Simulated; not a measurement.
Isomers of H6Si3. Gas-phase values, no solvent. Strings in code marks are SMILES.

Quantity: electronic energy of isomers of H6Si3 relative to `[SiH2]1[SiH2][SiH2]1`, in kJ/mol. The restricted reference of `[SiH2]=[SiH][SiH3]` is unstable towards unrestricted orbitals.

Case: `[SiH2]=[SiH][SiH3]`. Geometry of `[SiH2]=[SiH][SiH3]` (neutral, multiplicity 1, Å):

```xyz
9

Si     2.0642    -0.2797     0.3690
Si     0.2546     0.8255     0.3116
Si    -1.6980    -0.1661    -0.4250
H      3.3570     0.2628     0.8175
H      2.1106    -1.6929    -0.0390
H      0.2588     2.2400     0.7288
H     -2.7399    -0.1421     0.6251
H     -2.2308     0.5207    -1.6223
H     -1.3765    -1.5682    -0.7656
```

Question: Predict the electronic energy of isomers of H6Si3 relative to `[SiH2]1[SiH2][SiH2]1` from frozen-core MP2/cc-pVTZ // CAM-B3LYP-D3(BJ)/def2-TZVP.

Answer: 44.3 kJ/mol.
